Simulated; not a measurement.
The numbers below are computed, except where a source is named.
Effect of the nuclear size on the thorium ion Th+, [Rn] 6d1 7s2. Code: a radial shooting solver on a logarithmic mesh with Libxc functionals. Model: Dirac Kohn-Sham, LDA (Slater exchange, Perdew-Wang correlation), spin-unpolarised, spherical densities, finite nucleus; open shells fill j = l - 1/2 first; Fermi nuclear charge, rms radius 5.7848 fm. The rms radius is varied about that value; shifts are against it.

rms radius (fm)  total energy shift (eV)  density at nucleus (e/bohr^3)  1s1/2 shift (meV)  2s1/2 shift (meV)  6s1/2 shift (meV)  6p1/2 shift (meV)  7s1/2 shift (meV)  6d3/2 shift (meV)  7p1/2 (empty) shift (meV)
5.0617                             -70.5                      5.581e+06             -27500              -4530              -12.3               1.30              -1.44               1.33                      0.547
5.2121                             -56.2                      5.493e+06             -21900              -3610              -9.84               1.03              -1.15               1.06                      0.436
5.7848                                 0                      5.194e+06              0.000              0.000              0.000              0.000              0.000              0.000                      0.000
6.2244                              44.9                      4.994e+06              17500               2880               7.86             -0.823              0.920             -0.849                     -0.349
6.8839                               115                       4.73e+06              44900               7390               20.1              -2.11               2.36              -2.18                     -0.893

Slopes of the eigenvalues against <r^2> in GHz/fm^2, as finite differences over the two radii next to the reference (eigenvalue slopes, not the field-shift constants of lines): 1s1/2 823000, 2s1/2 136000, 6s1/2 370, 6p1/2 -38.8, 7s1/2 43.3, 6d3/2 -39.9, 7p1/2 (empty) -16.4.

Cost: 5 timed runs behind this needed 0.27 to 0.28 s of wall time each (median 0.27 s), on one thread (processor not recorded).
